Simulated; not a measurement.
Coulomb parameter of the 6d shell of neutral meitnerium in the model configuration [Rn] 5f14 6d5.5 7s2 7p1.5, as a second difference U = [E(n + 0.25) + E(n - 0.25) - 2 E(n)] / (0.25)^2 with all orbitals relaxed. "Bare": the charge of the atom changes with n. "Screened": the 7p shell takes up the change at fixed total charge, which measures U(6d,6d) + U(7p,7p) - 2 U(6d,7p). All-electron calculation, scalar-relativistic Kohn-Sham, PBE, spin-unpolarised, spherical densities, finite nucleus; Fermi nuclear charge, rms radius 6.02 fm (estimated from 0.836 A^(1/3) + 0.57 fm). Program: a radial shooting solver on a logarithmic mesh with Libxc functionals.

case                          configuration  E - E(n) (eV)
start             [Rn] 5f14 6d5.5 7s2 7p1.5          0.000
bare +0.25       [Rn] 5f14 6d5.75 7s2 7p1.5         -2.325
bare -0.25       [Rn] 5f14 6d5.25 7s2 7p1.5          2.855
screened +0.25  [Rn] 5f14 6d5.75 7s2 7p1.25         -1.856
screened -0.25  [Rn] 5f14 6d5.25 7s2 7p1.75          1.972

U(bare) = 8.471 eV, U(screened by 7p) = 1.847 eV, against the Slater integral F0(6d,6d) = 13.226 eV with frozen orbitals. The step up makes a negative ion, whose loosely bound charge lowers the bare value.

Time and hardware: 5 timed runs behind this took 0.25 to 0.26 s of wall time each (median 0.26 s), on one thread (processor not recorded).
